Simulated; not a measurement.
Two isomers of C4H8Si: A = `C=C1CC1[SiH3]`, B = `C#C[SiH2]CC`.

Isolated molecules relaxed with PBE0-D4/def2-TZVP; ΔE leaves out vibrations. CBS: MP2 limit from def2 TZ/QZ plus the TZ coupled-cluster correction, frozen cores. Functionals use def2-TZVPP. Each species was taken in one conformer, which may not be the lowest.

(1) Which is lower in electronic energy at CCSD(T)/CBS, and by how much? (Estimate.)

(2) Give E(B) − E(A) in kcal/mol with B2PLYP, MP2/def2-TZVPP, CCSD(T)/def2-TZVPP, HF/def2-TZVPP, PBE0-D4, CCSD/def2-TZVPP, r2SCAN-D4. (Estimate.)

Largest T1 diagnostic: 0.011.

## Answers

(1) The calculation gave: B, by 17.1 kcal/mol.

(2) Computed: B2PLYP -16.8, MP2/def2-TZVPP -17.3, CCSD(T)/def2-TZVPP -16.6, HF/def2-TZVPP -18.5, PBE0-D4 -9.0, CCSD/def2-TZVPP -16.7, r2SCAN-D4 -11.7. None reverses the order clearly.

In def2-TZVPP, CCSD(T) changes the Hartree–Fock value by +1.9 kcal/mol (the triples alone add +0.1 kcal/mol) and MP2 changes it by +1.2 kcal/mol.

Wall-clock times of runs on species here (13 atoms): PBE0-D4/def2-TZVPP single point (2 runs), 2.5 to 3.1 s each; CCSD(T)/def2-TZVPP single point (2 runs), 96 s to 3.2 min each. They ran on 4 threads of Arm Neoverse V2 or Intel Xeon Platinum 8488C. The hosts were shared with other jobs. The program was a development build.
